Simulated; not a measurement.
`[CH3][AlH][CH2][TeH]` → `[CH2]` (triplet) + `[CH3][AlH][TeH]`  (formal loss of a carbene)

Calculated with an electronic-structure code (gas phase, PBE0-D4/def2-TZVP geometries, no zero-point term in ΔE). CCSD(T)/CBS is the MP2 limit (def2-TZVPP, def2-QZVPP) plus CCSD(T) − MP2 in def2-TZVPP, frozen cores. This one scheme is used for every species. Functionals use def2-TZVPP. B3LYP here is the variant with VWN-RPA as its local correlation; programs differ in this. Triplets are unrestricted, without spin–orbit coupling. def2 core potentials past Kr. For Te outer-core shells are correlated without core-valence functions, which leaves a few kJ/mol of doubt a bond. Each species was taken in one conformer, which may not be the lowest. Close contacts that the SMILES don't draw, and that count in the energies: Te···Al 2.86 Å in `[CH3][AlH][CH2][TeH]`.

`[CH3][AlH][CH2][TeH]`:

Cartesian coordinates in Å:
```
C -0.616 0.484 -1.618
Al -0.817 0.284 0.316
C 0.237 -1.049 1.285
Te 1.720 0.533 1.623
H -0.582 1.535 -1.916
H 0.288 -0.002 -1.994
H -1.469 0.033 -2.138
H -1.892 1.072 1.181
H 0.767 -1.880 0.823
H -0.077 -1.329 2.291
H 2.440 0.319 0.145
```

`[CH2]` (triplet):

```xyz
3

C     0.085    0.137    0.224
H     0.083   -0.932    0.370
H    -0.168    0.795   -0.593
```

`[CH3][AlH][TeH]`:

Z-matrix (Å, degrees):
```
C
Al 1 1.947
H 1 1.092 2 113.0
H 1 1.095 2 110.5 3 121.1
H 1 1.095 2 110.4 3 -121.1
Te 2 2.533 1 118.5 3 -0.3
H 2 1.584 1 123.8 3 179.7
H 6 1.657 2 91.2 1 179.9
```

```json
{"level": "PBE-D4", "ΔE (kcal/mol)": "83.8", "difference from CCSD(T)/CBS": "1.5"}
{"level": "r2SCAN-D4", "ΔE (kcal/mol)": "76.1", "difference from CCSD(T)/CBS": "-6.2"}
{"level": "PBE0-D4", "ΔE (kcal/mol)": "80.0", "difference from CCSD(T)/CBS": "-2.3"}
{"level": "B3LYP-D4", "ΔE (kcal/mol)": "79.4", "difference from CCSD(T)/CBS": "-2.9"}
{"level": "ωB97X-V", "ΔE (kcal/mol)": "82.6", "difference from CCSD(T)/CBS": "0.3"}
{"level": "B2PLYP", "ΔE (kcal/mol)": "78.1", "difference from CCSD(T)/CBS": "-4.2"}
{"level": "PBE", "ΔE (kcal/mol)": "81.5", "difference from CCSD(T)/CBS": "-0.8"}
{"level": "r2SCAN", "ΔE (kcal/mol)": "75.5", "difference from CCSD(T)/CBS": "-6.8"}
{"level": "MP2/def2-TZVPP", "ΔE (kcal/mol)": "81.9", "difference from CCSD(T)/CBS": "-0.4"}
{"level": "SCS-MP2/def2-TZVPP", "ΔE (kcal/mol)": "81.6", "difference from CCSD(T)/CBS": "-0.7"}
{"level": "CCSD(T)/def2-TZVPP", "ΔE (kcal/mol)": "78.8", "difference from CCSD(T)/CBS": "-3.5"}
{"level": "HF/def2-QZVPP", "ΔE (kcal/mol)": "39.9", "difference from CCSD(T)/CBS": "-42.4"}
{"level": "MP2/def2-QZVPP", "ΔE (kcal/mol)": "84.0", "difference from CCSD(T)/CBS": "1.7"}
{"level": "SCS-MP2/def2-QZVPP", "ΔE (kcal/mol)": "83.9", "difference from CCSD(T)/CBS": "1.6"}
{"level": "MP2/CBS(def2)", "ΔE (kcal/mol)": "85.3", "difference from CCSD(T)/CBS": "3.0"}
{"level": "CCSD/CBS(def2)", "ΔE (kcal/mol)": "78.4", "difference from CCSD(T)/CBS": "-3.9"}
{"level": "CCSD(T)/CBS", "ΔE (kcal/mol)": "82.3", "difference from CCSD(T)/CBS": "0"}
```

Largest T1 diagnostic among the species: 0.011.

In def2-TZVPP, CCSD(T) changes the Hartree–Fock value by +39.2 kcal/mol (the triples alone add +3.9 kcal/mol) and MP2 changes it by +42.3 kcal/mol. From PBE to PBE0 (25 % exact exchange), in def2-TZVPP and without D4, ΔE moves by −3.5 kcal/mol. The D4 term adds +3.6 kcal/mol with B3LYP and +1.9 kcal/mol with PBE0; it sums over pairs of atoms, weighted by their polarisabilities, and B3LYP, whose exchange is more repulsive, gets the larger term.

CCSD(T)/CBS has its own doubt, a few kJ/mol and more with outer-core shells, so smaller differences from it don't rank the levels.

Wall times of runs on species here (3 to 11 atoms): PBE-D4/def2-TZVPP single point (3 runs), 0.5 to 2.9 s each on 2 to 4 threads; B3LYP-D4/def2-TZVPP single point (3 runs), 0.66 to 6 s each on 2 to 4 threads; CCSD(T)/def2-QZVPP single point, 5.5 s on 2 threads; wB97X-V/def2-TZVPP single point (3 runs), 0.96 to 9.5 s each on 2 to 4 threads; PBE0-D4/def2-TZVP relaxation (3 runs), 2.4 to 38 s each on 2 to 4 threads; CCSD(T)/def2-TZVPP single point (3 runs), 1 s to 3.5 min each on 2 to 4 threads. They ran on various AMD EPYC and Arm Neoverse processors. The hosts were shared with other jobs. The program was a development build.
